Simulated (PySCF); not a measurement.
AlF₃, charge +1, doublet, at a GFN2-xTB geometry (such geometries of metal compounds can be far from the true shape) (a state made from the parent by changing its charge; the spin is typed, not shown lowest).

Here is a job for PySCF.
```python
from pyscf import gto, scf, dft, solvent

mol = gto.M(
    atom='''
Al   -0.000000    0.000000    0.000000
F    -1.392091   -0.892580    0.057210
F    -0.021238    1.525808   -0.639802
F     1.413328   -0.633228    0.582592
''',
    basis='cc-pvdz',
    charge=1,
    spin=1,
    verbose=3,
)

mf = dft.UKS(mol)
mf.xc = 'pbe0'
mf = mf.PCM()
mf.with_solvent.method = 'IEF-PCM'
mf.with_solvent.eps = 7.4257
mf.kernel()
mf.analyze()
```

Task: What is the computed nuclear repulsion energy (PySCF with PBE0/cc-pVDZ, IEF-PCM(tetrahydrofuran))?

Result: 157.1219 Eh

Task: Estimate the number of basis functions that PBE0/cc-pVDZ, IEF-PCM(tetrahydrofuran) returns for this input.

Result: 60

Task: What is the computed HOMO energy (PBE0/cc-pVDZ, IEF-PCM(tetrahydrofuran))?

Result: -14.22 eV

Task: Give the <S^2> at the level PBE0/cc-pVDZ, IEF-PCM(tetrahydrofuran).

Result: 0.759

These values belong to the state on which the SCF converged, which isn't shown to be the lowest.
